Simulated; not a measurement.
W4+, 70 electrons, occupied as [Xe] 4f14 5d2. Calculated with a radial shooting solver on a logarithmic mesh with Libxc functionals: Dirac Kohn-Sham, AM05, spin-unpolarised, spherical densities, finite nucleus; open shells are shared between the two j in proportion to 2j + 1; Fermi nuclear charge, rms radius 5.3658 fm.

Normalised radial functions P(r) = r R(r) (large component), r in bohr:

r,5p1/2
0.000784,0.0049
0.0009054,0.0057
0.001046,0.0066
0.001198,0.0077
0.001384,0.0090
0.001598,0.0105
0.001845,0.0124
0.002131,0.0147
0.002461,0.0174
0.002842,0.0207
0.003256,0.0245
0.003761,0.0292
0.004343,0.0350
0.005016,0.0420
0.005793,0.0504
0.00669,0.0604
0.007726,0.0724
0.008852,0.0857
0.01022,0.1020
0.01181,0.1208
0.01363,0.1419
0.01575,0.1652
0.01819,0.1899
0.021,0.2149
0.02406,0.2372
0.02779,0.2569
0.03209,0.2694
0.03706,0.2705
0.0428,0.2556
0.04943,0.2203
0.05709,0.1614
0.06541,0.0832
0.07554,-0.0203
0.08724,-0.1365
0.1007,-0.2504
0.1164,-0.3411
0.1344,-0.3849
0.1552,-0.3604
0.1778,-0.2640
0.2053,-0.0897
0.2371,0.1325
0.2739,0.3552
0.3163,0.5192
0.3653,0.5704
0.4218,0.4776
0.4833,0.2615
0.5582,-0.0647
0.6446,-0.4270
0.7444,-0.7531
0.8597,-0.9833
0.9929,-1.0838
1.147,-1.0528
1.314,-0.9263
1.517,-0.7310
1.752,-0.5191
2.024,-0.3298
2.337,-0.1857
2.699,-0.0914
3.117,-0.0387
3.571,-0.0146
4.124,-0.0043
4.763,-0.0010
5.501,-0.0002

5p1/2: eigenvalue -93.044 eV, 3 radial nodes at r = 0.0736, 0.218, 0.544 bohr, <r> = 1.16 bohr, 90 % of the charge inside 1.68 bohr.

Time and hardware: the calculation behind this took 0.15 s of wall time on one thread (processor not recorded).
